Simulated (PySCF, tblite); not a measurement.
Isomers of C4H12FSi2 (doublet state). Computed with GFN2-xTB (tblite): harmonic, unscaled wavenumbers at the GFN2-xTB geometry, gas phase. This tight-binding method is rough: wavenumbers can miss measured ones by several per cent, in bad cases by 10 to 20. Modes of hydrogen on silicon can be 10 to 20 % off. One conformer each. Open shells enter through the occupations alone, without spin polarisation, and single modes of such species can be off by tens of per cent.

Electronic energies: B3LYP/pcH-1 single points on the GFN2-xTB geometries (PySCF, gas phase).

```
                      SMILES  electronic energy, lowest = 0 (kcal/mol)
[CH2][C@](C)(CF)[SiH2][SiH3]                                      11.3
       CC(C)(CF)[SiH2][SiH2]                                       0.0
        CC(C)(CF)[SiH][SiH3]                                       0.1
```

Problem. How do GFN2-xTB zero-point energies change the relative energies?

Solution. 
```
                      SMILES  ZPE (kcal/mol)  of it from modes above 1550 cm⁻¹  electronic (kcal/mol)  with ZPE, lowest = 0 (kcal/mol)  lowest mode (cm⁻¹)  rings
       CC(C)(CF)[SiH2][SiH2]            90.1                              46.6                    0.0                              0.0                  36      0
        CC(C)(CF)[SiH][SiH3]            90.3                              46.7                    0.1                              0.3                  38      0
[CH2][C@](C)(CF)[SiH2][SiH3]            86.3                              46.1                   11.3                              7.5                  43      0
```

The zero-point energies span 4.0 kcal/mol, from `[CH2][C@](C)(CF)[SiH2][SiH3]` to `CC(C)(CF)[SiH][SiH3]`. The order is unchanged.

Problem. And how do the electronic energies of GFN2-xTB itself compare?

Solution. `CC(C)(CF)[SiH2][SiH2]` 0.0; `CC(C)(CF)[SiH][SiH3]` 0.1; `[CH2][C@](C)(CF)[SiH2][SiH3]` 20.4 kcal/mol, lowest = 0. Against the energies above, taken from the same isomer `CC(C)(CF)[SiH2][SiH2]`, the largest difference is 9.1 kcal/mol.

Problem. What do entropy and thermal enthalpy add at 298.15 K and 1 bar (rigid rotor, harmonic oscillator, one conformer each)?

Solution. 
```csv
SMILES,point group,symmetry number,S (cal/(mol K)),H − H(0) (kcal/mol),ZPE + H − H(0) − TS (kcal/mol)
CC(C)(CF)[SiH2][SiH2],C1,1,104.8,7.75,66.6
CC(C)(CF)[SiH][SiH3],C1,1,105.6,7.77,66.5
[CH2][C@](C)(CF)[SiH2][SiH3],C1,1,107.5,8.13,62.4
```

S holds R ln(2S + 1) for the spin.

Wall times with 19 atoms in the input: PySCF (3 runs), 1.8 to 2.2 min each. They ran on one thread of Arm Neoverse V1 or Intel Xeon Platinum 8259CL. Each time covers all that its run computed. The hosts were shared, so the times are rough.
